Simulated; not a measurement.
Input:

Input:
```yaml
crystal:
  periodic: [false, false, false]
  atoms:
    - {symbol: Na, position_ang: [-0.00000000, -0.00000000, -2.00393820]}
    - {symbol: Na, position_ang: [0.00000000, 0.00000000, 2.00393820]}
basis:
  gaussian:
    orbitals: def2-TZVP
hamiltonian:
  xc: {name: PBE0}
total_charge: 1
magnetization: {spin_polarized: true, initial_magnetization: 1}
relax: {f_tol: 0.003, max_steps: 100}
```

Q: What final total energy does it print?

A: -324.19511 Eh (PBE0/def2-TZVP). The basis has 64 functions.
